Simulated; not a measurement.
Task: Coulomb parameter of the 6d shell of neutral lawrencium in the model configuration [Rn] 5f14 6d1 7s1 7p1, as a second difference U = [E(n + 0.25) + E(n - 0.25) - 2 E(n)] / (0.25)^2 with all orbitals relaxed. "Bare": the charge of the atom changes with n. "Screened": the 7s shell takes up the change at fixed total charge, which measures U(6d,6d) + U(7s,7s) - 2 U(6d,7s). All-electron calculation, scalar-relativistic Kohn-Sham, SCAN, spin-unpolarised, spherical densities, finite nucleus; meta-GGA in the generalised Kohn-Sham scheme; Fermi nuclear charge, rms radius 5.95 fm (estimated from 0.836 A^(1/3) + 0.57 fm). Program: a radial shooting solver on a logarithmic mesh with Libxc functionals. Estimate both.

Result: U(bare) = 5.803 eV, U(screened by 7s) = -0.206 eV, against the Slater integral F0(6d,6d) = 8.544 eV with frozen orbitals. The step up makes a negative ion, whose loosely bound charge lowers the bare value.

Cost: 5 timed runs behind this took 0.14 to 0.15 s of wall time each (median 0.14 s), on one thread (processor not recorded).
